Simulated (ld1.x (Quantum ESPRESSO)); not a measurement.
**ytterbium: ultrasoft pseudisation with PBEsol, scalar-relativistic reference atom.**

| Item | Value |
| --- | --- |
| Element | Yb (Z = 70) |
| Generator | ld1.x (Quantum ESPRESSO) 7.5 |
| Type | ultrasoft |
| Functional | PBEsol |
| Relativity | scalar-relativistic |
| Frozen core | [Xe] |
| Valence charge | 16 |
| Reference configuration | 4f14 5d0.5 6s1.5 6p0 |
| Partial waves | 6s (bound): rcut 2.80, rcutus 3.05 bohr; 6s channel at 1.45 Ry: rcut 2.80, rcutus 3.05 bohr; 6p (bound, empty): rcut 3.45, rcutus 3.75 bohr; 6p channel at 3.05 Ry: rcut 3.45, rcutus 3.75 bohr; 5d (bound): rcut 3.20, rcutus 4.00 bohr; 5d channel at 0.65 Ry: rcut 3.20, rcutus 4.00 bohr; 4f (bound): rcut 0.70, rcutus 0.85 bohr; 4f channel at 0.35 Ry: rcut 0.70, rcutus 0.85 bohr |
| Local potential | all-electron potential smoothed inside 2.55 bohr (lloc = -1) |
| Core correction | a·sin(br)/r model core inside 0.50 bohr |
| Augmentation charge | PSQ, inside the norm-conserving radii |

Task: Is a potential produced?

Result: No. ld1.x (Quantum ESPRESSO) 7.5 stopped with "chargeps: negative rho": the pseudo-density turned negative during the self-consistent test, most likely because a state had been found with a wrong node count and its wave set to zero before. Before that it printed "Warning: n=1, l=0 expected 0 nodes, found 1".

The calculation behind this lasted 0.3 s of wall time on one thread (processor not recorded).
